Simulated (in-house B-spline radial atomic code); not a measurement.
Removal energies of one electron outside the 1s2 core along the 3-electron series, with the parts due to correlation (partial-wave tail included) and to Breit and QED terms, both contained in the total; recoil is left out. Computed with a B-spline radial code for spherical atoms: frozen-core Dirac-Hartree-Fock with a screened correlation potential.

| ion | Z | removal energy of 2s1/2 (eV) | correlation part of 2s1/2 (eV) | Breit and QED part of 2s1/2 (eV) | removal energy of 3d3/2 (eV) | correlation part of 3d3/2 (eV) | Breit and QED part of 3d3/2 (eV) |
| --- | --- | --- | --- | --- | --- | --- | --- |
| At82+ | 85 | 27138.8 | 0.21449 | -60.592 | 10749.9 | 0.037927 | -0.52856 |
| Rn83+ | 86 | 27902.4 | 0.22479 | -63.367 | 11019.2 | 0.037903 | -0.55325 |
| Fr84+ | 87 | 28682.6 | 0.22532 | -66.243 | 11292.2 | 0.037786 | -0.57893 |
| Ra85+ | 88 | ? | ? | ? | ? | ? | ? |
| Ac86+ | 89 | 30292.6 | 0.23868 | -72.328 | 11849.3 | 0.037577 | -0.63348 |
| Th87+ | 90 | ? | ? | ? | ? | ? | ? |
| Pa88+ | 91 | 31971 | 0.2409 | -78.891 | 12421.3 | 0.037302 | -0.69258 |
| U89+ | 92 | 32835.8 | 0.23974 | -82.38 | 12713 | 0.03724 | -0.72404 |

Task: Fill in the row of Ra85+.

Result: removal energy of 2s1/2 (eV): 29479; correlation part of 2s1/2 (eV): 0.23662; Breit and QED part of 2s1/2 (eV): -69.231; removal energy of 3d3/2 (eV): 11568.9; correlation part of 3d3/2 (eV): 0.0377; Breit and QED part of 3d3/2 (eV): -0.60568.

Task: Fill in the row of Th87+.

Result: removal energy of 2s1/2 (eV): 31122.3; correlation part of 2s1/2 (eV): 0.23815; Breit and QED part of 2s1/2 (eV): -75.558; removal energy of 3d3/2 (eV): 12133.5; correlation part of 3d3/2 (eV): 0.037427; Breit and QED part of 3d3/2 (eV): -0.66248.

Time and hardware: 7 timed runs behind this needed 7.6 to 18 s of wall time each (median 8.8 s), on one thread (processor not recorded).
